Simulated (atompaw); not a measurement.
**Which change was made? (At, PAW (atompaw))**

* Element: astatine (At)
* Generator: atompaw 4.2.0.5
* Type: PAW
* Functional: PBEsol
* Relativity: scalar-relativistic
* Frozen core: [Xe] 4f14
* Valence charge: 17
* Reference configuration: 5d10 6s2 6p3 (charge +2)
* Partial waves: 6s (bound): rc 1.75 bohr; 6s channel at -2.25 Ry: rc 1.75 bohr; 6p (bound): rc 1.75 bohr; 6p channel at -0.55 Ry: rc 1.75 bohr; 5d (bound): rc 1.75 bohr; 5d channel at -0.4 Ry: rc 1.15 bohr
* Local potential: ultrasoft scheme with l = 3 at 1 Ry, radius 1.50 bohr
* Core correction: smooth core density matched at 1.65 bohr
* Augmentation charge: sinc compensation charge, radius 1.30 bohr; PAW radius 1.75 bohr; waves and projectors: custom polynom2 7 10 vanderbiltortho

Cutoffs, loose and tight: the cutoffs (Ry, on a coarse ladder) from which the occupation-weighted sum of valence levels, in a spherical-Bessel basis at the reference potential, stays within 10 and 1 mRy of its value at 400 Ry. They see the waves, projectors and local potential, not the compensation charge or the core.

The base gives: outcome: generated; cutoff, loose: 80 Ry; cutoff, tight: 260 Ry; bound ghosts: s, p, d.

Q: After one change the result is: outcome: generated; cutoff, loose: 300 Ry; cutoff, tight: over 300 Ry; bound ghosts: s, p, d. Which change was it?
A. all radii scaled by about 0.82 (s 1.44, p 1.44, d 1.44 bohr); local potential ultrasoft scheme with l = 3 at 1 Ry, radius 1.24 bohr; augmentation sinc compensation charge, radius 1.08 bohr; PAW radius 1.44 bohr; waves and projectors: custom polynom2 7 10 vanderbiltortho; core correction smooth core density matched at 1.36 bohr
B. augmentation sinc compensation charge, radius 1.30 bohr; PAW radius 1.75 bohr; waves and projectors: custom polynom vanderbiltortho
C. augmentation sinc compensation charge, radius 1.30 bohr; PAW radius 1.75 bohr; waves and projectors: custom rrkj gramschmidtortho

A: A. The others give: augmentation sinc compensation charge, radius 1.30 bohr; PAW radius 1.75 bohr; waves and projectors: custom polynom vanderbiltortho → outcome: generated; cutoff, loose: 50 Ry; cutoff, tight: 90 Ry; bound ghosts: s, p, d | augmentation sinc compensation charge, radius 1.30 bohr; PAW radius 1.75 bohr; waves and projectors: custom rrkj gramschmidtortho → outcome: generated; cutoff, loose: 40 Ry; cutoff, tight: 80 Ry; bound ghosts: s, p.

Run times: 4 timed runs behind this took 9.3 to 9.9 s of wall time each, on one thread (processor not recorded).
